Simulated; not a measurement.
Reactions of F2H4Si2 (`F[SiH](F)[SiH3]`).

Isolated molecules relaxed with PBE0-D4/def2-TZVP; ΔE leaves out vibrations. CCSD(T)/CBS adds triple-zeta CCSD(T) − MP2 to the extrapolated MP2 energy (def2 sets, frozen cores). This one scheme is used for every species, atoms too. Functionals use def2-TZVPP. B3LYP here is the variant with VWN-RPA as its local correlation; programs differ in this. No spin–orbit coupling; open shells (•) take unrestricted orbitals. Spin–orbit coupling would lower the free atoms: a little for F, Si. For Br, Ga outer-core shells are correlated without core-valence functions, so the limit isn't a true one: a few kJ/mol of doubt a bond, and 10 to 20 or more in all where bonds break to atoms. Scalar relativity is left out up to krypton. One conformer a species, not always the lowest.

```
                                                               reaction  ωB97M-V (kJ/mol)  r2SCAN-D4 (kJ/mol)  B3LYP-D4 (kJ/mol)  PBE-D4 (kJ/mol)
      `F[SiH](F)[SiH3]` + `BC(C)(C)F` → `BC(C)(F)[SiH3]` + `C[SiH](F)F`               -55                 -54                -46              -51
                                `F[SiH](F)[SiH3]` → 2 F• + 4 H• + 2 Si•              2722                2722               2710             2709
                   `F[SiH](F)[SiH3]` + CH₃SH → `CS[SiH](F)[SiH3]` + H–F                80                  77                 79               63
              `F[SiH](F)[SiH3]` + `FCCCS` → `F[SiH2][SiH](F)F` + `CCCS`              -186                -186               -187             -177
`F[SiH](F)[SiH3]` + `[OH][GaH][Br]` → `[SiH3][O][GaH][Br]` + `F[SiH2]F`              -110                -100               -107              -79
                      `F[SiH](F)[SiH3]` + H₂S → `F[SiH]([SiH3])S` + H–F                80                  77                 80               64
            `F[SiH](F)[SiH3]` + `O[SiH2]F` → `F[SiH2]O[SiH](F)F` + SiH₄              -153                -147               -151             -123
  `F[SiH](F)[SiH3]` + `[CH3][AlH2]` → `F[SiH]([SiH3])[CH2][AlH2]` + H–F               118                 117                126              102
                            `F[SiH](F)[SiH3]` → H• + `F[SiH](F)[SiH2]`•               392                 371                385              368
                      `F[SiH](F)[SiH3]` + H₂O → `O[SiH](F)[SiH3]` + H–F                39                  41                 40               38
```

Give the CCSD(T)/CBS values in the same order. (Best estimate.)

Computed: -46, 2740, 74, -194, -111, 75, -153, 116, 393, 39 kJ/mol.

Largest T1 diagnostic: 0.014, for `F[SiH](F)[SiH2]`•.

Wall times of runs on species here (2 to 13 atoms): PBE-D4/def2-TZVPP single point (23 runs), 0.2 to 6.5 s each; r2SCAN-D4/def2-TZVPP single point (23 runs), 0.45 to 18 s each; B3LYP-D4/def2-TZVPP single point (23 runs), 0.25 to 11 s each; wB97M-V/def2-TZVPP single point (23 runs), 0.55 to 21 s each; PBE0-D4/def2-TZVP relaxation (23 runs), 0.6 s to 7.6 min each; PBE0-D4/def2-TZVP vibrational analysis (20 runs), 0.8 s to 5 min each. They ran on 2 to 4 threads of various AMD EPYC, Arm Neoverse and Intel Xeon processors (where recorded). Some hosts were shared with other jobs. The program was a development build.
